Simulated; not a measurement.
Reactions of C$_{2}$H$_{8}$O$_{2}$Si (`C[SiH2]C(O)O`).

Gas-phase electronic energies from the program, PBE0-D4/def2-TZVP geometries. CCSD(T)/CBS is the MP2 limit (def2-TZVPP, def2-QZVPP) plus CCSD(T) − MP2 in def2-TZVPP, frozen cores. This one scheme is used for every species, atoms too. DFT in def2-TZVPP. B3LYP here is the variant with VWN-RPA as its local correlation; programs differ in this. Open shells (•) are unrestricted, without spin–orbit coupling. Spin–orbit coupling would lower the free atoms: a little for C, O, Si. One conformer a species, not always the lowest.

```
                                          reaction  CCSD(T)/CBS(def2) (kcal/mol)
   `C[SiH2]C(O)O` + `C#CC` → `CC#C[SiH2]C` + `OCO`                         -16.7
         `C[SiH2]C(O)O` → 2 C• + 8 H• + 2 O• + Si•                        1130.7
      `C[SiH2]C(O)O` + HCl → `OC(O)Cl` + `C[SiH3]`                           5.0
       `C[SiH2]C(O)O` + H₂O → `O[SiH2]C(O)O` + CH₄                         -23.2
                   `C[SiH2]C(O)O` → `C[Si](C)(O)O`                             ?
         `C[SiH2]C(O)O` + H₂ → `OC(O)[SiH3]` + CH₄                          -5.6
`C[SiH2]C(O)O` → `[CH2]` (triplet) + `OC(O)[SiH3]`                             ?
                     `C[SiH2]C(O)O` → `OCOC[SiH3]`                          19.2
                     `C[SiH2]C(O)O` → `OCCO[SiH3]`                         -11.6
       `C[SiH2]C(O)O` + BH₃ → `BC(O)[SiH2]C` + H₂O                             ?
```

Q: Fill in the missing values. (An estimate is asked.)

A: Computed: `C[SiH2]C(O)O` → `C[Si](C)(O)O`: -91.6 kcal/mol; `C[SiH2]C(O)O` → `[CH2]` (triplet) + `OC(O)[SiH3]`: +114.7 kcal/mol; `C[SiH2]C(O)O` + BH₃ → `BC(O)[SiH2]C` + H₂O: -19.9 kcal/mol.

Largest T1 diagnostic: 0.012, for `BC(O)[SiH2]C`.

Wall-clock times of runs on species here (2 to 14 atoms): PBE0-D4/def2-TZVPP single point (18 runs), 0.05 to 3.9 s each; PBE0-D4/def2-TZVP vibrational analysis (11 runs), 0.15 s to 3 min each; PBE0-D4/def2-TZVP relaxation (18 runs), 0.15 to 75 s each; CCSD(T)/def2-TZVPP single point (18 runs), 0.1 s to 5.3 min each. They ran on 2 to 4 threads of various AMD EPYC, Arm Neoverse and Intel Xeon processors (where recorded). Some hosts were shared with other jobs. The program was a development build.
